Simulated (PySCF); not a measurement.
Ranking problems on computed properties.

All species are isolated and taken at one optimised geometry, non-relativistic unless stated. Electronic properties by PySCF.

Dipoles, sizes and rotational constants follow the conformer. The torsions of the flexible species, by atom-mapped SMILES:
- `[CH3:1][N:2]([SiH3:3])[Si@@H:4]([CH3:5])[PH2:6]`: C1–N2–Si4–C5 -169°, H–P6–Si4–N2 -161°, H–P6–Si4–N2 -68°
- `[CH3:1][CH2:2][CH2:3][C@:4]1([F:5])[CH2:6][S:7]1`: C1–C2–C3–C4 65°, C2–C3–C4–F5 58°
- `[CH3:1][CH2:2][Si@H:3]([PH2:4])[NH:5][SiH3:6]`: C1–C2–Si3–P4 176°, C2–Si3–N5–Si6 159°, H–P4–Si3–C2 64°, H–P4–Si3–C2 156°
- `[CH2:1]=[CH:2][c:3]1[n:4][n:5][c:6]([CH3:7])[o:8]1`: C1–C2–C3–N4 180°
- `[CH3:1][CH2:2][NH:3][SiH2:4][SiH2:5][PH2:6]`: C1–C2–N3–Si4 -143°, C2–N3–Si4–Si5 49°, N3–Si4–Si5–P6 58°, H–P6–Si5–Si4 -61°, H–P6–Si5–Si4 -154°
- `[F:1][CH2:2][SiH2:3][SiH3:4]`: F1–C2–Si3–Si4 -55°
- `[cH:1]1[n:2][n:3][c:4]([CH:5]2[CH2:6][CH2:7]2)[o:8]1`: N3–C4–C5–C6 145°
- `[OH:1][CH2:2]/[P:3]=[P:4]\[CH2:5][SiH3:6]`: O1–C2–P3–P4 -61°, P3–P4–C5–Si6 100°, H–O1–C2–P3 -64°

Question: Rank by smallest rotational constant, lowest first (GFN2-xTB).
A. `CN([SiH3])[Si@@H](C)P`
B. `CCC[C@]1(F)CS1`
C. `P[Si@@H](CC)N[SiH3]`
D. `FC#CF`

Answer: C (0.793 GHz), A (0.926 GHz), B (1.299 GHz), D (3.592 GHz).

By how much do the two ends of that ranking differ?

By 2.799 GHz, between `FC#CF` and `CC[Si@H](P)N[SiH3]`.

Question: Rank by static isotropic polarisability, lowest first (CAM-B3LYP/def2-SVPD at GFN2-xTB geometries).
A. `C=Cc1nnc(C)o1`
B. `CP(C)(C)(C)C`
C. `CN([SiH3])[Si@@H](C)P`
D. `FC[SiH2][SiH3]`
E. `CCN[SiH2][SiH2]P`
F. `Fc1cc(F)c(F)c(F)c1F`

Answer: F (69.8 au), D (71.3 au), A (77.6 au), B (92.1 au), C (110.0 au), E (116.0 au).

Question: Rank by HOMO energy, highest first (CAM-B3LYP/def2-SVPD at GFN2-xTB geometries).
A. `FC[SiH2][SiH3]`
B. `CCN[SiH2][SiH2]P`
C. `CP(C)(C)(C)C`
D. `[SiH3]N[Si@H](CC)P`
E. `c1nnc(C2CC2)o1`

Answer: C (-6.81 eV), B (-8.13 eV), D (-8.37 eV), E (-8.87 eV), A (-9.79 eV).

Give the two extremes of that set in hartree.

`FC[SiH2][SiH3]`: -0.360 Eh; `CP(C)(C)(C)C`: -0.250 Eh.

Question: Rank by electronic spatial extent ⟨r²⟩ about the centre of nuclear charge, lowest first (CAM-B3LYP/def2-SVPD at GFN2-xTB geometries).
A. `CCN[SiH2][SiH2]P`
B. `C1=NN=C(C2CC2)O1`
C. `C=CC1=NN=C(C)O1`
D. `CP(C)(C)(C)C`
E. `CN([SiH3])[Si@@H](C)P`

Answer: D (833 bohr²), B (893 bohr²), C (973 bohr²), E (1350 bohr²), A (1528 bohr²).

Question: Rank by dipole moment, highest first (CAM-B3LYP/def2-SVPD at GFN2-xTB geometries).
A. `C=Cc1nnc(C)o1`
B. `[Si@@H](N[SiH3])(CC)P`
C. `CCN[SiH2][SiH2]P`
D. `C[Si@@H](P)N([SiH3])C`
E. `CP(C)(C)(C)C`
F. `n1nc(C2CC2)oc1`

Answer: F (3.96 D), A (3.66 D), C (1.85 D), B (1.45 D), D (0.89 D), E (0.00 D).

By how much do the two ends of that ranking differ?

By 3.96 D, between `c1nnc(C2CC2)o1` and `CP(C)(C)(C)C`.

Question: Rank by HOMO–LUMO gap, lowest first (CAM-B3LYP/def2-SVPD at GFN2-xTB geometries).
A. `c1nnc(C2CC2)o1`
B. `C(c1nnc(o1)C)=C`
C. `FC[SiH2][SiH3]`
D. `OC/P=P\C[SiH3]`
E. `N([Si@H](CC)P)[SiH3]`
F. `CCN[SiH2][SiH2]P`

Answer: D (6.67 eV), B (8.02 eV), F (8.85 eV), E (9.21 eV), A (9.53 eV), C (10.55 eV).

Run times: 11 timed runs behind this (inputs of 4 to 21 atoms) needed 3.1 s to 2.2 min of wall time each (median 44 s), on one thread of various Arm Neoverse and Intel Xeon processors (where recorded). Some hosts were shared with other jobs.
